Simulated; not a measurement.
**Nudged elastic band run: F$_{4}$H$_{5}$NSi**

The input (input.yaml):

```yaml
crystal:
  periodic: [false, false, false]
  atoms:
    - { symbol: Si, position_ang: [-1.257774, 1.657158, -1.76157] }
    - { symbol: H, position_ang: [-1.543431, 0.32768, -2.237938] }
    - { symbol: F, position_ang: [-2.284488, 2.671588, -2.359339] }
    - { symbol: F, position_ang: [-1.373048, 1.758393, -0.207657] }
    - { symbol: F, position_ang: [0.162419, 2.143204, -2.177498] }
    - { symbol: H, position_ang: [0.771031, -0.680245, 0.378225] }
    - { symbol: F, position_ang: [0.591726, -0.544856, -0.502446] }
    - { symbol: H, position_ang: [0.517752, -2.387015, 1.908988] }
    - { symbol: "N", position_ang: [1.279612, -1.960621, 2.393836] }
    - { symbol: H, position_ang: [2.101061, -1.929568, 1.826732] }
    - { symbol: H, position_ang: [1.03534, -1.05572, 2.738569] }
basis:
  gaussian: { orbitals: def2-mTZVP }
hamiltonian:
  xc: hf
neb:
  order_check: false
  images: 5
  f_tol: 0.03
  max_iterations: 60
  final_atoms:
    - { symbol: Si, position_ang: [-0.57589493, 1.87672839, -1.40412719] }
    - { symbol: H, position_ang: [-2.37047408, -1.870386, -0.21932675] }
    - { symbol: F, position_ang: [-0.91663919, 1.11860761, -2.70674276] }
    - { symbol: F, position_ang: [-1.88222635, 2.27396401, -0.68059421] }
    - { symbol: F, position_ang: [0.23861453, 3.14568515, -1.74029897] }
    - { symbol: H, position_ang: [1.59198505, -0.66191617, 1.2321883] }
    - { symbol: F, position_ang: [0.2614776, 0.95813193, -0.4807579] }
    - { symbol: H, position_ang: [-1.72354451, -1.86591918, 0.12252818] }
    - { symbol: "N", position_ang: [1.98554735, -1.32433935, 1.87208779] }
    - { symbol: H, position_ang: [2.06487513, -2.19851208, 1.38932426] }
    - { symbol: H, position_ang: [1.3264794, -1.45204632, 2.61562126] }
  initial_path:
    images:
      - { positions_ang: [[-1.257774, 1.657158, -1.76157], [-1.543431, 0.32768, -2.237938], [-2.284488, 2.671588, -2.359339], [-1.373048, 1.758393, -0.207657], [0.162419, 2.143204, -2.177498], [0.771031, -0.680245, 0.378225], [0.591726, -0.544856, -0.502446], [0.517752, -2.387015, 1.908988], [1.279612, -1.960621, 2.393836], [2.101061, -1.929568, 1.826732], [1.03534, -1.05572, 2.738569]] }
      - { positions_ang: [[-1.06319596, 1.46595003, -1.51774428], [-1.30981207, 0.01095331, -1.58762751], [-2.20271187, 2.1035945, -2.19213998], [-1.26706934, 1.92665061, -0.15559476], [0.21556803, 1.87589313, -2.19323073], [0.88391993, -0.48421701, 0.50188065], [0.71973995, -0.06150973, -0.30702127], [0.23665126, -1.97418091, 1.39541018], [1.09569129, -1.73913496, 1.98947141], [1.84385358, -1.97259533, 1.5230054], [0.8475652, -1.15140564, 2.54349289]] }
      - { positions_ang: [[-0.86861792, 1.27474206, -1.27391856], [-1.07619313, -0.30577339, -0.93731702], [-2.12093575, 1.53560101, -2.02494095], [-1.16109068, 2.09490823, -0.10353252], [0.26871705, 1.60858226, -2.20896345], [0.99680887, -0.28818902, 0.6255363], [0.84775391, 0.42183654, -0.11159654], [-0.04444947, -1.56134683, 0.88183237], [0.91177058, -1.51764891, 1.58510681], [1.58664616, -2.01562267, 1.21927879], [0.6597904, -1.24709127, 2.34841677]] }
      - { positions_ang: [[-0.67403988, 1.08353409, -1.03009284], [-0.8425742, -0.62250008, -0.28700654], [-2.03915962, 0.96760751, -1.85774193], [-1.05511203, 2.26316584, -0.05147028], [0.32186608, 1.34127138, -2.22469618], [1.1096978, -0.09216103, 0.74919195], [0.97576786, 0.90518281, 0.08382819], [-0.32555021, -1.14851274, 0.36825455], [0.72784987, -1.29616287, 1.18074222], [1.32943873, -2.05865, 0.91555219], [0.47201559, -1.34277691, 2.15334066]] }
      - { positions_ang: [[-0.6413249, 1.34793219, -1.15477096], [-1.35187416, -1.03846205, -0.26444661], [-1.66498615, 1.01794088, -2.1407422], [-1.3308168, 2.26676523, -0.26117826], [0.29411556, 1.94274264, -2.06323045], [1.27046022, -0.28207941, 0.91019073], [0.73767111, 0.92283252, -0.10436717], [-0.79154831, -1.38764822, 0.28634576], [1.14708237, -1.30555503, 1.41119074], [1.5745842, -2.1052707, 1.07347621], [0.75683686, -1.37920004, 2.3074342]] }
      - { positions_ang: [[-0.60860991, 1.61233029, -1.27944907], [-1.86117412, -1.45442402, -0.24188668], [-1.29081267, 1.06827425, -2.42374248], [-1.60652158, 2.27036462, -0.47088624], [0.26636505, 2.5442139, -1.90176471], [1.43122264, -0.47199779, 1.07118952], [0.49957435, 0.94048222, -0.29256253], [-1.25754641, -1.6267837, 0.20443697], [1.56631486, -1.31494719, 1.64163926], [1.81972967, -2.15189139, 1.23140023], [1.04165813, -1.41562318, 2.46152773]] }
      - { positions_ang: [[-0.57589493, 1.87672839, -1.40412719], [-2.37047408, -1.870386, -0.21932675], [-0.91663919, 1.11860761, -2.70674276], [-1.88222635, 2.27396401, -0.68059421], [0.23861453, 3.14568515, -1.74029897], [1.59198505, -0.66191617, 1.2321883], [0.2614776, 0.95813193, -0.4807579], [-1.72354451, -1.86591918, 0.12252818], [1.98554735, -1.32433935, 1.87208779], [2.06487513, -2.19851208, 1.38932426], [1.3264794, -1.45204632, 2.61562126]] }
```

Run as:

```bash
$ dft run input.yaml --threads 4 --pin off --max-ram 5120MiB --backend cpu --events-out ev --progress --plain --runs-dir out
```

Output, in part (warnings, iteration lines):

```
NEB end point (image 0): max|allowed force component| = 2.527e-2 eV/Å (the criterion of neb.relax_end_points is 1.000e-2)
NEB end point (image 6): max|allowed force component| = 1.009e-2 eV/Å (the criterion of neb.relax_end_points is 1.000e-2)
NEB iter   1: max|band force component| = 1.446e1 eV/Å  barrier→ = 3.2949 eV  barrier← = 4.5215 eV  Δτ_max = 0.2000 Å  (259 SCF iters)
NEB iter   2: max|band force component| = 4.179e0 eV/Å  barrier→ = 1.5506 eV  barrier← = 2.7772 eV  Δτ_max = 0.2000 Å  (179 SCF iters)
NEB iter   3: max|band force component| = 5.522e0 eV/Å  barrier→ = 1.5117 eV  barrier← = 2.7383 eV  Δτ_max = 0.0999 Å  (172 SCF iters)
NEB iter   4: max|band force component| = 1.056e0 eV/Å  barrier→ = 0.6341 eV  barrier← = 1.8607 eV  Δτ_max = 0.1959 Å  (175 SCF iters)
NEB iter   5: max|band force component| = 7.913e-1 eV/Å  barrier→ = 0.2937 eV  barrier← = 1.5203 eV  Δτ_max = 0.1961 Å  (177 SCF iters)
NEB iter   6: max|band force component| = 6.352e-1 eV/Å  barrier→ = 0.1458 eV  barrier← = 1.3725 eV  Δτ_max = 0.1965 Å  (176 SCF iters)
NEB iter   7: max|band force component| = 8.888e-1 eV/Å  barrier→ = 0.0774 eV  barrier← = 1.3041 eV  Δτ_max = 0.0998 Å  (176 SCF iters)
NEB iter   8: max|band force component| = 5.842e-1 eV/Å  barrier→ = 0.0490 eV  barrier← = 1.2756 eV  Δτ_max = 0.0944 Å  (176 SCF iters)
NEB iter   9: max|band force component| = 3.267e-1 eV/Å  barrier→ = 0.0328 eV  barrier← = 1.2594 eV  CI = image 3  Δτ_max = 0.1003 Å  (178 SCF iters)
NEB iter  10: max|band force component| = 1.671e0 eV/Å  barrier→ = 0.1501 eV  barrier← = 1.3767 eV  CI = image 3  Δτ_max = 0.0501 Å  (176 SCF iters)
NEB iter  11: max|band force component| = 1.606e0 eV/Å  barrier→ = 0.1682 eV  barrier← = 1.3948 eV  CI = image 3  Δτ_max = 0.1005 Å  (180 SCF iters)
NEB iter  12: max|band force component| = 1.473e0 eV/Å  barrier→ = 0.2085 eV  barrier← = 1.4351 eV  CI = image 3  Δτ_max = 0.2000 Å  (175 SCF iters)
NEB iter  13: max|band force component| = 1.456e0 eV/Å  barrier→ = 0.2999 eV  barrier← = 1.5265 eV  CI = image 3  Δτ_max = 0.1985 Å  (173 SCF iters)
NEB iter  14: max|band force component| = 1.344e0 eV/Å  barrier→ = 0.3518 eV  barrier← = 1.5784 eV  CI = image 3  Δτ_max = 0.2000 Å  (174 SCF iters)
NEB iter  15: max|band force component| = 1.189e0 eV/Å  barrier→ = 0.3391 eV  barrier← = 1.5657 eV  CI = image 3  Δτ_max = 0.2000 Å  (172 SCF iters)
NEB iter  16: max|band force component| = 1.088e0 eV/Å  barrier→ = 0.2696 eV  barrier← = 1.4962 eV  CI = image 3  Δτ_max = 0.1994 Å  (174 SCF iters)
NEB iter  17: max|band force component| = 1.112e0 eV/Å  barrier→ = 0.2762 eV  barrier← = 1.5028 eV  CI = image 3  Δτ_max = 0.1988 Å  (174 SCF iters)
NEB iter  18: max|band force component| = 1.185e0 eV/Å  barrier→ = 0.3434 eV  barrier← = 1.5700 eV  CI = image 3  Δτ_max = 0.1962 Å  (175 SCF iters)
NEB iter  19: max|band force component| = 1.550e0 eV/Å  barrier→ = 0.4332 eV  barrier← = 1.6598 eV  CI = image 3  Δτ_max = 0.1960 Å  (175 SCF iters)
NEB iter  20: max|band force component| = 1.427e0 eV/Å  barrier→ = 0.4807 eV  barrier← = 1.7074 eV  CI = image 3  Δτ_max = 0.1975 Å  (173 SCF iters)
NEB iter  21: max|band force component| = 1.657e0 eV/Å  barrier→ = 0.5058 eV  barrier← = 1.7324 eV  CI = image 3  Δτ_max = 0.2000 Å  (155 SCF iters)
NEB iter  22: max|band force component| = 1.380e0 eV/Å  barrier→ = 0.5099 eV  barrier← = 1.7365 eV  CI = image 3  Δτ_max = 0.2000 Å  (163 SCF iters)
NEB iter  23: max|band force component| = 1.304e0 eV/Å  barrier→ = 0.4855 eV  barrier← = 1.7121 eV  CI = image 3  Δτ_max = 0.2000 Å  (163 SCF iters)
NEB iter  24: max|band force component| = 1.121e0 eV/Å  barrier→ = 0.5031 eV  barrier← = 1.7297 eV  CI = image 3  Δτ_max = 0.1602 Å  (163 SCF iters)
NEB iter  25: max|band force component| = 5.805e-1 eV/Å  barrier→ = 0.4475 eV  barrier← = 1.6741 eV  CI = image 3  Δτ_max = 0.1988 Å  (166 SCF iters)
NEB iter  26: max|band force component| = 6.308e-1 eV/Å  barrier→ = 0.4662 eV  barrier← = 1.6928 eV  CI = image 3  Δτ_max = 0.1985 Å  (165 SCF iters)
NEB iter  27: max|band force component| = 6.233e-1 eV/Å  barrier→ = 0.4827 eV  barrier← = 1.7093 eV  CI = image 3  Δτ_max = 0.1991 Å  (165 SCF iters)
NEB iter  28: max|band force component| = 7.037e-1 eV/Å  barrier→ = 0.4884 eV  barrier← = 1.7150 eV  CI = image 3  Δτ_max = 0.2000 Å  (175 SCF iters)
NEB iter  29: max|band force component| = 7.465e-1 eV/Å  barrier→ = 0.4985 eV  barrier← = 1.7251 eV  CI = image 3  Δτ_max = 0.2000 Å  (173 SCF iters)
NEB iter  30: max|band force component| = 1.096e0 eV/Å  barrier→ = 0.4931 eV  barrier← = 1.7197 eV  CI = image 3  Δτ_max = 0.1002 Å  (174 SCF iters)
NEB iter  31: max|band force component| = 1.134e0 eV/Å  barrier→ = 0.4946 eV  barrier← = 1.7212 eV  CI = image 3  Δτ_max = 0.1002 Å  (167 SCF iters)
NEB iter  32: max|band force component| = 1.138e0 eV/Å  barrier→ = 0.4893 eV  barrier← = 1.7159 eV  CI = image 3  Δτ_max = 0.1000 Å  (170 SCF iters)
NEB iter  33: max|band force component| = 1.263e0 eV/Å  barrier→ = 0.4904 eV  barrier← = 1.7170 eV  CI = image 3  Δτ_max = 0.1004 Å  (177 SCF iters)
NEB iter  34: max|band force component| = 1.314e0 eV/Å  barrier→ = 0.5021 eV  barrier← = 1.7287 eV  CI = image 3  Δτ_max = 0.2000 Å  (176 SCF iters)
NEB iter  35: max|band force component| = 1.347e0 eV/Å  barrier→ = 0.4829 eV  barrier← = 1.7095 eV  CI = image 3  Δτ_max = 0.2000 Å  (166 SCF iters)
NEB iter  36: max|band force component| = 1.040e0 eV/Å  barrier→ = 0.4431 eV  barrier← = 1.6697 eV  CI = image 3  Δτ_max = 0.2000 Å  (177 SCF iters)
NEB iter  37: max|band force component| = 5.080e0 eV/Å  barrier→ = 0.4095 eV  barrier← = 1.6361 eV  CI = image 1  Δτ_max = 0.1989 Å  (174 SCF iters)
NEB iter  38: max|band force component| = 1.500e0 eV/Å  barrier→ = 0.4957 eV  barrier← = 1.7223 eV  CI = image 3  Δτ_max = 0.2000 Å  (176 SCF iters)
NEB iter  39: max|band force component| = 5.678e0 eV/Å  barrier→ = 0.3479 eV  barrier← = 1.5745 eV  CI = image 1  Δτ_max = 0.2000 Å  (167 SCF iters)
NEB iter  40: max|band force component| = 1.654e0 eV/Å  barrier→ = 0.6866 eV  barrier← = 1.9132 eV  CI = image 3  Δτ_max = 0.1999 Å  (166 SCF iters)
NEB iter  41: max|band force component| = 1.229e0 eV/Å  barrier→ = 0.2910 eV  barrier← = 1.5176 eV  CI = image 3  Δτ_max = 0.2000 Å  (165 SCF iters)
NEB iter  42: max|band force component| = 1.245e0 eV/Å  barrier→ = 0.2140 eV  barrier← = 1.4406 eV  CI = image 3  Δτ_max = 0.2000 Å  (167 SCF iters)
NEB iter  43: max|band force component| = 1.246e0 eV/Å  barrier→ = 0.1686 eV  barrier← = 1.3953 eV  CI = image 3  Δτ_max = 0.2000 Å  (166 SCF iters)
NEB iter  44: max|band force component| = 9.296e-1 eV/Å  barrier→ = 0.0632 eV  barrier← = 1.2898 eV  CI = image 3  Δτ_max = 0.1949 Å  (168 SCF iters)
NEB iter  45: max|band force component| = 5.245e-1 eV/Å  barrier→ = -0.0461 eV  barrier← = 1.1805 eV  CI = image 3  Δτ_max = 0.2000 Å  (156 SCF iters)
NEB iter  46: max|band force component| = 6.059e0 eV/Å  barrier→ = -0.0500 eV  barrier← = 1.1766 eV  CI = image 1  Δτ_max = 0.1009 Å  (156 SCF iters)
NEB iter  47: max|band force component| = 2.231e0 eV/Å  barrier→ = -0.0172 eV  barrier← = 1.2094 eV  CI = image 3  Δτ_max = 0.1001 Å  (157 SCF iters)
NEB iter  48: max|band force component| = 5.960e0 eV/Å  barrier→ = -0.0642 eV  barrier← = 1.1624 eV  CI = image 1  Δτ_max = 0.2000 Å  (156 SCF iters)
NEB iter  49: max|band force component| = 3.131e0 eV/Å  barrier→ = 0.4122 eV  barrier← = 1.6388 eV  CI = image 3  Δτ_max = 0.2000 Å  (159 SCF iters)
NEB iter  50: max|band force component| = 5.923e0 eV/Å  barrier→ = -0.1256 eV  barrier← = 1.1010 eV  CI = image 1  Δτ_max = 0.2000 Å  (155 SCF iters)
NEB iter  51: max|band force component| = 2.732e0 eV/Å  barrier→ = 0.2676 eV  barrier← = 1.4942 eV  CI = image 3  Δτ_max = 0.2000 Å  (156 SCF iters)
NEB iter  52: max|band force component| = 5.916e0 eV/Å  barrier→ = -0.1378 eV  barrier← = 1.0888 eV  CI = image 1  Δτ_max = 0.2000 Å  (158 SCF iters)
NEB iter  53: max|band force component| = 1.807e0 eV/Å  barrier→ = 0.2422 eV  barrier← = 1.4688 eV  CI = image 3  Δτ_max = 0.2000 Å  (157 SCF iters)
NEB iter  54: max|band force component| = 6.261e0 eV/Å  barrier→ = -0.1247 eV  barrier← = 1.1019 eV  CI = image 1  Δτ_max = 0.1999 Å  (155 SCF iters)
NEB iter  55: max|band force component| = 2.203e0 eV/Å  barrier→ = 0.3316 eV  barrier← = 1.5582 eV  CI = image 3  Δτ_max = 0.2000 Å  (156 SCF iters)
NEB iter  56: max|band force component| = 6.587e0 eV/Å  barrier→ = -0.0733 eV  barrier← = 1.1533 eV  CI = image 1  Δτ_max = 0.2000 Å  (156 SCF iters)
NEB iter  57: max|band force component| = 2.149e0 eV/Å  barrier→ = 0.2810 eV  barrier← = 1.5076 eV  CI = image 3  Δτ_max = 0.1862 Å  (156 SCF iters)
NEB iter  58: max|band force component| = 6.546e0 eV/Å  barrier→ = -0.1061 eV  barrier← = 1.1205 eV  CI = image 1  Δτ_max = 0.1998 Å  (157 SCF iters)
NEB iter  59: max|band force component| = 2.374e0 eV/Å  barrier→ = 0.4485 eV  barrier← = 1.6751 eV  CI = image 3  Δτ_max = 0.2000 Å  (164 SCF iters)
NEB iter  60: max|band force component| = 6.657e0 eV/Å  barrier→ = -0.1113 eV  barrier← = 1.1153 eV  CI = image 1  Δτ_max = 0.2000 Å  (156 SCF iters)
Error: NEB band did not converge after 60 iterations: max|band force component| = 6.66e0 eV/Å (threshold 3.0e-2); raise `neb.max_iterations` in a new run, which can start from the last band evaluated (`neb.initial_path`, with `crystal.atoms` and `neb.final_atoms` set to its first and last images), …
```

The run ended unconverged. The band didn't meet its force threshold, so its energies are provisional: the largest band force was still 6.66 eV/Å, and over the last iterations the top moved between 0.00 and 0.45 eV. Neighbouring images lie up to 8.2 Å apart, so the band is torn or far too coarse. Inner images lie below an end point, which means an intermediate or an end that isn't the lowest structure nearby. The orbitals stay closed-shell, which can raise the energy where a bond breaks towards radicals; this wasn't checked here.

Final band (atoms are numbered from 1 in the order of the input):

| image | path coordinate (Å) | energy (kJ/mol) | Si1–H2 (Å) | H6–F7 (Å) | H8–N9 (Å) |
| --- | --- | --- | --- | --- | --- |
| 0 | 0.00 | 0.0 | 1.44 | 0.91 | 1.00 |
| 1 | 8.20 | -10.7 | 1.44 | 0.91 | 1.00 |
| 2 | 16.40 | -40.4 | 1.44 | 0.92 | 1.00 |
| 3 | 24.60 | -11.7 | 1.42 | 3.04 | 1.00 |
| 4 | 28.77 | -122.2 | 3.54 | 3.71 | 2.97 |
| 5 | 32.94 | -117.8 | 4.28 | 2.97 | 3.99 |
| 6 | 37.10 | -118.3 | 4.32 | 2.71 | 4.14 |

Run time: 8.9 min on 4 threads of Arm Neoverse N1 (shared host), peak memory 0.31 GiB.
